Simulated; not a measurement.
`[GeH3][C]1=CO1` + `CB(Cl)Cl` → `Cl[B](Cl)[GeH3]` + `CC1=CO1`  (formal exchange of groups at a Ge–C bond)

Calculated with an electronic-structure code (gas phase, PBE0-D4/def2-TZVP geometries, no zero-point term in ΔE). CBS: MP2 limit from def2 TZ/QZ plus the TZ coupled-cluster correction, frozen cores. Functionals use def2-TZVPP. For Ge outer-core shells are correlated without core-valence functions, which leaves a few kJ/mol of doubt a bond. Scalar relativity is left out up to krypton.

CCSD(T)/CBS gives +11.4 kcal/mol.

Question: Another level gave +10.3 kcal/mol. Which?
A. r2SCAN/def2-TZVPP
B. CCSD/def2-TZVPP
C. CAM-B3LYP-D4/def2-TZVPP
D. BLYP-D4/def2-TZVPP

Answer: C. CAM-B3LYP-D4 10.3, BLYP-D4 8.0, r2SCAN 9.2, CCSD/def2-TZVPP 12.1 kcal/mol.

Largest T1 diagnostic among the species: 0.029, so the coupled-cluster value is less sure than usual.

Leaving LDA and LC-ωPBE aside and taking each functional with its dispersion term where it has one, the values, not all of them listed here, spread over 4.2 kcal/mol, from revPBE-D4 to PBE-QIDH. From BLYP to BHLYP (50 % exact exchange), in def2-TZVPP and without D4, ΔE moves by +2.2 kcal/mol. In def2-TZVPP, CCSD(T) changes the Hartree–Fock value by +2.6 kcal/mol (the triples alone add −0.4 kcal/mol) and MP2 changes it by +7.4 kcal/mol.

CCSD(T)/CBS has its own doubt, a few kJ/mol and more with outer-core shells, so smaller differences from it don't rank the levels.

Wall-clock times of runs on species here (7 to 8 atoms): revPBE-D4/def2-TZVPP single point (4 runs), 1.1 to 1.8 s each; LC-wPBE/def2-TZVPP single point (3 runs), 1.5 to 2.2 s each; B3LYP-D4/def2-TZVPP single point (4 runs), 2.6 to 4.3 s each; PBE0-D4/def2-TZVP vibrational analysis (4 runs), 52 to 93 s each. They ran on 2 to 4 threads of AMD EPYC 9B14 or Arm Neoverse V1 (where recorded). Some hosts were shared, so the times are rough. The program was a development build.
